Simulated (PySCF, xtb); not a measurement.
Al2(mu-Br)2(H)4 (Al2Br2H4), SMILES [AlH2][Br].[AlH2][Br] (of the two monomers; the molecule is their bridged dimer), neutral, multiplicity 1.

GFN2-xTB (xtb) at its own geometry gives an orbital gap of 5.80 eV and a dipole moment of 0.03 D.

Geometry: B3LYP-D3(BJ)/def2-SVP. The isomer is the one that the SMILES or the coordinates give; other isomers of the formula were not compared.

What does CAM-B3LYP/def2-TZVP (PySCF) give? (The exact figures need the calculation; the answer reports its results.)

gap 9.52 eV (levels -9.62 and -0.10 eV), dipole 0.01 D.
